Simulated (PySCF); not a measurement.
# Polarisability and C₆ of Po (polonium, neutral)

[Xe] 4f14 5d10 6s2 6p4, high-spin 3P determinant. Computed with PySCF 2.14 in aug-cc-pVDZ-PP with ECP60MDF (5s4p3d, 32 functions), with scalar relativity through the core potential. Coupled (time-dependent) response in atomic units; α is the mean over directions. A double-zeta set is small for polarisabilities.

| method | mean α (bohr³) | α xx, yy, zz | C₆ (like pair) | S(−4) |
| --- | --- | --- | --- | --- |
| UHF | 43.08 | 39.52, 50.20, 39.52 | 510.9 | 408.2 |
| PBE | 46.81 | 42.55, 55.32, 42.55 | 561.0 | 534.0 |
| PBE0 | 45.09 | 41.17, 52.92, 41.17 | 536.8 | 472.5 |
| TPSSh | 46.20 | 42.10, 54.41, 42.10 | 558.3 | 494.8 |
| B97-3 | 45.09 | 41.22, 52.82, 41.22 | 535.7 | 479.3 |

S(−4) is the Cauchy moment in α(ω) = α(0) + S(−4) ω² + …

Reference α: 44 ± 4 bohr³ (recommended; Schwerdtfeger and Nagle, table of static dipole polarizabilities (2023 update)). Published C₆: 424.0 (Gould and Bucko (2016)).

Spin-orbit coupling is absent.

α(iu) at PBE0:

```tsv
u (hartree)	α(iu) (bohr³)
0	45.09
0.0500	43.95
0.100	40.99
0.200	32.99
0.300	25.57
0.500	15.57
0.750	9.200
1.00	5.988
1.50	3.079
2.00	1.859
3.00	0.8835
5.00	0.3340
```

The components differ because the open shell of this determinant is not spherical; for a pure term their mean is the scalar polarisability.

Energies and moments cover only the electrons outside the core potential. Spin-orbit coupling is strong in this species (close to jj coupling), so the high-spin LS determinant is a model state, not a physical level.
